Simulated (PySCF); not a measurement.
Species: `FC(F)(F)P(P)P`. The columns A, B, C and D hold Mulliken, IAO, Hirshfeld and ESP-fitted charges (e) of one PBE0/pcSseg-1 density (PySCF), in a shuffled order. Coordinates in Å (GFN2-xTB); the density's dipole moment is (0.57, 1.48, -2.00) D.

```
atom       x       y       z       A       B       C       D
  F1  -1.852  -1.488   0.551  -0.095  -0.279  -0.179  -0.263
  C2  -0.539  -1.223   0.605  +0.200  +0.624  +0.642  +0.606
  F3   0.102  -2.392   0.474  -0.094  -0.278  -0.174  -0.262
  F4  -0.289  -0.787   1.848  -0.091  -0.274  -0.194  -0.251
  P5  -0.044  -0.028  -0.749  +0.034  +0.137  -0.287  -0.109
  P6   1.965   0.253   0.032  +0.035  +0.031  -0.209  -0.009
  P7  -1.045   1.666   0.175  +0.035  +0.030  -0.193  -0.011
  H8   2.436  -0.872  -0.649  -0.004  +0.008  +0.134  +0.085
  H9   2.298   1.100  -1.027  -0.007  -0.003  +0.170  +0.064
 H10  -0.746   2.479  -0.919  -0.007  -0.003  +0.164  +0.065
 H11  -2.279   1.295  -0.366  -0.004  +0.009  +0.127  +0.086
```

Problem. Which column most likely holds the ESP-fitted charges?

Solution. C. Σ q r misses the density's dipole by 0.16 D (C), 1.35 D (A), 1.52 D (B), 2.26 D (D). Charges fitted to the outside potential are the only set here that is tied to the molecule's multipoles.

Problem. And the Hirshfeld charges?

Solution. A. The mean sizes are 0.055 e (A), 0.152 e (B), 0.165 e (D), 0.225 e (C), and Hirshfeld charges are commonly the smallest of these schemes.

As computed, A = Hirshfeld, B = IAO, C = ESP-fitted, D = Mulliken.

The IAO scheme projects the occupied orbitals on a minimal set of polarised atomic orbitals and counts the electrons in each atom's part of it. The Mulliken scheme counts on each atom the diagonal of the density matrix times the overlap matrix over that atom's basis functions.

Isolated species at its GFN2-xTB geometry (one conformer only).

These values come from a run that also computed NMR shieldings. The run took 15 s on an Intel Xeon 6975P-C with one thread, shared host with 192 logical CPUs at a one-minute load of 74, and the process peaked at 0.73 GiB of memory.

Conformer computed: `[F:1][C:2]([F:3])([F:4])[P:5]([PH2:6])[PH2:7]`: F1–C2–P5–P6 171°, H–P6–P5–C2 86°, H–P6–P5–C2 178°, H–P7–P5–C2 -175°, H–P7–P5–C2 -83°.
